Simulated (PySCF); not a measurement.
Compound: RuCp(CO)2Cl, C₇H₅ClO₂Ru (singlet state).
Bonds: Ru1–C2, Ru1–C3, Ru1–C4, Ru1–C5, Ru1–C6, Ru1–C12, Ru1–C14, Ru1–Cl16, C2–C3, C2–C6, C3–C4, C4–C5, C5–C6, C12–O13, C14–O15. Hydrogens: H7 on C2; H8 on C3; H9 on C4; H10 on C5; H11 on C6.

The calculation used PBE0-D3(BJ)/def2-SVP geometry optimisation, gas phase, def2 core potentials past Kr (PySCF).

**Question.** Give the optimised bond lengths and angles.

**Answer.** 
```
                  bond  length (bohr)
        Ru1–C2, Ru1–C5          4.252
        Ru1–C3, Ru1–C4          4.166
                Ru1–C6          4.283
      Ru1–C12, Ru1–C14          3.524
              Ru1–Cl16          4.493
          C2–C3, C4–C5          2.716
   C2–C6, C3–C4, C5–C6          2.686
C2–H7 and 4 like bonds          2.057
      C12–O13, C14–O15          2.160
```

Bonds in one row agree within 0.02 bohr and their mean is given. A selection of angles:
```
       angle  degrees
   C2–Ru1–C3     37.6
   C2–Ru1–C4     62.6
   C2–Ru1–C5     61.9
  C2–Ru1–C12    159.8
  C2–Ru1–C14    101.8
 C2–Ru1–Cl16    106.7
  C3–Ru1–C12    125.7
  C3–Ru1–C14     97.5
 C3–Ru1–Cl16    144.3
  C6–Ru1–C12    134.7
  C6–Ru1–C14    134.3
 C6–Ru1–Cl16     88.8
 C12–Ru1–C14     90.9
C12–Ru1–Cl16     89.2
C14–Ru1–Cl16     88.5
   Ru1–C2–C3     69.5
   Ru1–C2–C6     72.3
   Ru1–C2–H7    123.8
    C3–C2–C6    107.4
    C3–C2–H7    126.5
    C6–C2–H7    126.1
   Ru1–C3–C2     72.9
  Ru1–C6–H11    120.3
    C2–C6–C5    109.1
 Ru1–C12–O13    178.1
```

Dihedral angles: C2–Ru1–C4–C3 -38° (synclinal); C2–Ru1–C5–C4 -81° (synclinal).

The C–Ru distances run from 1.865 Å (Ru1–C12) to 2.266 Å (Ru1–C6), a spread of 0.401 Å. Ru1 (ruthenium bonded to 7 C and Cl) has angles from 36.6° to 160.1°.

Point group: Cs (every atom within 0.08 Å of its image). No frequency check.

Run time: the PBE0-D3(BJ)/def2-SVP geometry optimisation behind this (16 atoms in its input) took 5.7 min of wall time on one thread of AMD EPYC 9B45, with a peak memory of 0.98 GiB. The host was shared with other jobs.
